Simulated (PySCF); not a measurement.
A mixed set of molecules.

All values: CAM-B3LYP/def2-SVPD (PySCF) at PBE0-D3(BJ)/def2-SVP geometries, gas phase, one conformer each. Core orbitals are frozen in the response; Δα² is half the sum of the squared differences of the principal polarisabilities. The calculation is non-relativistic, for bromine too.

(1) Rank by mean static polarisability, highest first.
A. `Cc1c[nH]c2ccccc12`
B. `B(Br)CC=C`
C. `[H]/N=C\[SiH2]P`
D. `CCCCC#CC#CC#N`

(2) Rank by HOMO–LUMO gap, lowest first.
A. `CCCCC#CC#CC#N`
B. `Cc1c[nH]c2ccccc12`
C. `[H]/N=C\[SiH2]P`

(3) Rank by vertical ionisation energy (ΔSCF), lowest first.
A. `Cc1c[nH]c2ccccc12`
B. `CCCCC#CC#CC#N`
C. `C(/[SiH2]P)=N/[H]`

Answers

(1) D (19.68 Å³), A (16.54 Å³), C (11.36 Å³), B (10.78 Å³).

(2) B (7.62 eV), A (7.86 eV), C (8.43 eV).

(3) A (7.60 eV), C (9.37 eV), B (9.61 eV).

All values together:

| SMILES | formula | μ (D) | HOMO (eV) | LUMO (eV) | α (Å³) | Δα (Å³) | electrons | α per electron (Å³) | ΔSCF removal energy (eV) |
| --- | --- | --- | --- | --- | --- | --- | --- | --- | --- |
| [H]/N=C\[SiH2]P | CH6NPSi | 1.35 | -8.52 | -0.09 | 11.36 | 3.84 | 48 | 0.237 | 9.37 |
| Cc1c[nH]c2ccccc12 | C9H9N | 2.02 | -6.97 | 0.66 | 16.54 | 10.91 | 70 | 0.236 | 7.60 |
| C=CCBBr | C3H6BBr | 1.27 | -8.79 | -0.35 | 10.78 | 3.89 | 64 | 0.168 | – |
| CCCCC#CC#CC#N | C9H9N | 6.91 | -8.91 | -1.05 | 19.68 | 23.98 | 70 | 0.281 | 9.61 |

Conformers: `[H]/[N:1]=[CH:2]\[SiH2:3][PH2:4]` with N1–C2–Si3–P4 107°, C2–Si3–P4–H 52° and -42°; `[CH2:1]=[CH:2][CH2:3][BH:4][Br:5]` with C1–C2–C3–B4 -122°, C2–C3–B4–Br5 -13°; `[CH3:1][CH2:2][CH2:3][CH2:4][C:5]#[C:6][C:7]#[C:8][C:9]#[N:10]` with C1–C2–C3–C4 180°, C2–C3–C4–C5 180°.

A dash marks a removal energy that wasn't run or isn't settled.

Timing: 4 timed runs behind this (TDDFT CAM-B3LYP/def2-SVPD; inputs of 10 to 19 atoms) took 31 s to 9 min of wall time each, on one thread of various Arm Neoverse and Intel Xeon processors (where recorded). Some hosts were shared, so the times are rough.
